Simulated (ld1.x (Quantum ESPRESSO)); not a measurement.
# Ac (Z = 89) TM: all-electron and pseudo phase curves

ld1.x (Quantum ESPRESSO) 7.5 input, shortened:

```
&input
   title='Ac', zed=89., rel=1, dft='PBE', iswitch=3,
   config='[Rn] 5f-2 6d1 7s2 7p0'
 /
 &inputp
   pseudotype=2, tm=.true., lloc=-1, rcloc=3.60,
   nlcc=.true., new_core_ps=.true., rcore=1.85
 /
4
7S  1  0   2.00   0.00  3.75  3.75  0.0
7P  2  1   0.00   0.00  3.45  3.45  0.0
6D  3  2   1.00   0.00  4.20  4.20  0.0
5F  4  3  -2.00  -0.10  4.45  4.45  0.0
 &test
   configts(1)='6d1 7s2 7p0'
 /
```

The phase is arctan(r·u′/u) with u = r·R(r), unwrapped; energies in Ry, scanned from -2 to 5 Ry. A pole is an energy at which the radial function vanishes at the test radius. The pseudo phase is shifted by a multiple of π to meet the all-electron one at the reference energy, and phase errors are pseudo minus all-electron; the curves can meet again beyond the range given. Levels narrower than the energy grid can be missing from the lists of poles.

```json
{"channel": "s", "radius (bohr)": "4.86", "reference energy (Ry)": "-0.29", "poles, all-electron": "0.13, 2.69", "poles, pseudo": "-0.33, 0.14, 2.42", "unbroken range about the reference energy with phases within 0.05 rad": "-0.3 to 1.2", "phase error 1 Ry above the reference energy (rad)": "+0.012"}
{"channel": "p", "radius (bohr)": "4.86", "reference energy (Ry)": "-0.09", "poles, all-electron": "-1.47, 0.78, 3.61", "poles, pseudo": "0.18, 1.22", "unbroken range about the reference energy with phases within 0.05 rad": "-1.4 to 0.0", "phase error 1 Ry above the reference energy (rad)": "-3.044"}
{"channel": "d", "radius (bohr)": "4.86", "reference energy (Ry)": "-0.17", "poles, all-electron": "0.00, 1.92", "poles, pseudo": "0.00, 1.92, 4.90", "unbroken range about the reference energy with phases within 0.05 rad": "below 3.1", "phase error 1 Ry above the reference energy (rad)": "+0.025"}
{"channel": "f", "radius (bohr)": "4.86", "reference energy (Ry)": "-0.10", "poles, all-electron": "0.04, 1.44, 3.80", "poles, pseudo": "0.05, 1.89", "unbroken range about the reference energy with phases within 0.05 rad": "below 0.0", "phase error 1 Ry above the reference energy (rad)": "+0.330"}
```

Note: ghost state, extra bound levels that the all-electron valence spectrum of the same l lacks: s at -4.4 eV. A true bound ghost makes a file unfit for plane-wave use.

Phases in the p channel:

```tsv
E (Ry)	all-electron	pseudo
-2.00	1.410	-1.729
-1.76	1.393	-1.742
-1.52	1.308	-1.758
-1.28	-1.761	-1.779
-1.04	-1.797	-1.809
-0.80	-1.843	-1.855
-0.56	-1.922	-1.936
-0.32	-2.105	-2.120
-0.08	-2.841	-2.841
0.16	-4.202	-4.566
0.40	-4.545	-7.460
0.64	-4.668	-7.694
0.88	-4.740	-7.784
1.12	-4.800	-7.837
1.36	-4.867	-7.875
1.60	-4.975	-7.908
1.84	-5.255	-7.941
2.08	-6.572	-7.977
2.32	-7.463	-8.025
2.56	-7.659	-8.100
2.80	-7.740	-8.248
3.04	-7.787	-8.695
3.28	-7.819	-9.996
3.52	-7.845	-10.584
3.76	-7.868	-10.760
4.00	-7.890	-10.840
4.24	-7.913	-10.887
4.48	-7.943	-10.919
4.72	-7.983	-10.942
4.96	-8.052	-10.961
```

The run behind this took 3 s of wall time on one thread (processor not recorded).
